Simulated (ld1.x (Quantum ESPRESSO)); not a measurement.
**PBEsol ultrasoft dataset for ruthenium (Ru), scalar-relativistic all-electron reference.**

ld1.x (Quantum ESPRESSO) 7.5 input, shortened:

```
&input
   title='Ru', zed=44., rel=1, dft='PBESOL', iswitch=3,
   config='[Kr] 4d7 5s0.5 5p0'
 /
 &inputp
   pseudotype=3, tm=.true., lloc=-1, rcloc=1.25,
   nlcc=.true., new_core_ps=.true., rcore=0.65,
   which_augfun='PSQ', rmatch_augfun_nc=.true.
 /
6
4S  1  0   2.00   0.00  1.30  1.40  0.0
5S  2  0   0.50   0.00  1.30  1.40  0.0
4P  2  1   6.00   0.00  1.80  2.10  0.0
5P  3  1   0.00   0.00  1.80  2.10  0.0
4D  3  2   7.00   0.00  2.00  2.20  0.0
4D  3  2   0.00   3.30  2.00  2.20  0.0
 &test
   configts(1)='4s2 4p6 4d7 5s0.5 5p0'
 /
```

All-electron outer shells of the reference configuration (PBEsol, scalar-relativistic, ld1.x):

```json
{"shell": "3d", "level (eV)": "-276.61", "outermost node (bohr)": "–", "outermost maximum (bohr)": "0.30"}
{"shell": "4s", "level (eV)": "-79.85", "outermost node (bohr)": "0.48", "outermost maximum (bohr)": "0.92"}
{"shell": "4p", "level (eV)": "-49.93", "outermost node (bohr)": "0.49", "outermost maximum (bohr)": "0.98"}
{"shell": "4d", "level (eV)": "-8.73", "outermost node (bohr)": "0.48", "outermost maximum (bohr)": "1.21"}
{"shell": "5s", "level (eV)": "-7.27", "outermost node (bohr)": "1.23", "outermost maximum (bohr)": "2.66"}
{"shell": "5p", "level (eV)": "-3.31", "outermost node (bohr)": "1.40", "outermost maximum (bohr)": "3.50"}
```

Results:

- Configuration tests: test run stopped at test 1 of 7 (negative rho)
- Lowest eigenvalue of the overlap operator: -0.46 (p channel); it is negative, so in a basis up to 400 Ry S is not positive definite and the file is unfit for use
- Density cutoff estimated by the generator: 202 Ry

The ghost test of this file was not conclusive. Its overlap operator is not positive definite in a basis up to 400 Ry (lowest eigenvalue p -0.46), so the file is unfit for use: the generalised eigenproblem breaks down once the basis is large enough, and its test numbers describe a broken file.

Generation and tests took about 1.3 s on one core of a shared server CPU.
